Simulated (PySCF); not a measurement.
Compound: C4H9BGeO2.
Z-matrix (Å and degrees, PBE0-D3(BJ)/def2-SVP geometry), rows numbered from 1:
```
O 
B   1  1.3674
O   2  1.3678  1  123.42
C   2  1.5627  1  117.78  3  -179.81
C   4  1.3503  2  120.62  1   177.25
C   5  1.5019  4  121.71  2  -179.66
Ge  6  1.9723  5  102.53  4     2.81
C   4  1.5139  2  120.80  1    -2.33
H   1  0.9611  2  115.25  3     0.47
H   3  0.9610  2  115.30  1     0.12
H   5  1.0966  4  119.26  2     0.46
H   6  1.1026  5  111.69  4   124.30
H   6  1.1036  5  111.27  4  -117.34
H   7  1.5421  6  112.95  5   113.82
H   7  1.5415  6  113.51  5  -122.04
H   8  1.1015  4  111.47  2    55.29
H   8  1.1025  4  111.21  2   -62.40
```

Computed with PySCF at PBE0/pcSseg-1, non-relativistic, on one gas-phase PBE0-D3(BJ)/def2-SVP geometry that isn't relaxed in the solvent. The solvent is an IEF-PCM continuum (Bondi radii, 1.10 Å for H, scaled by 1.2). Specific hydrogen bonds and non-electrostatic terms are outside this model. Spin–orbit coupling is left out although an atom past zinc is present.

| run | E − E(gas) (kJ/mol) | HOMO (eV) | HOMO–LUMO gap (eV) | dipole (D) |
| --- | --- | --- | --- | --- |
| gas | 0.00 | -6.92 | 6.69 | 2.73 |
| P | -36.46 | -7.04 | 6.72 | 3.18 |
| Q | -15.86 | -6.95 | 6.70 | 2.95 |

**Question.** The runs were made in benzene and methanol. Which run belongs to which solvent?

**Answer.** P = methanol, Q = benzene. The dielectric constants are 2.271 (benzene), 32.61 (methanol), and the energy falls further as ε rises. In this model the ground state sees the solvent through ε alone.

**Question.** How constant is the ratio of the lowering to (ε − 1)/(2ε + 1)?

**Answer.** 
```csv
solvent,(ε − 1)/(2ε + 1),E − E(gas) (kJ/mol),ratio (kJ/mol),polarisation term (kJ/mol)
benzene,0.229,-15.86,-69.2,-16.71
methanol,0.477,-36.46,-76.4,-41.07
```

The ratio changes by +10.4 % in size from benzene to methanol. The polarisation term is half the interaction of the solute with the induced surface charges.

On Arm Neoverse V2, one thread, shared host with 96 logical CPUs at a one-minute load of 60, this took 36 s wall and 1.2 GiB of memory at its peak. This is the whole shielding run at PBE0/pcSseg-1 in methanol, SCF included.
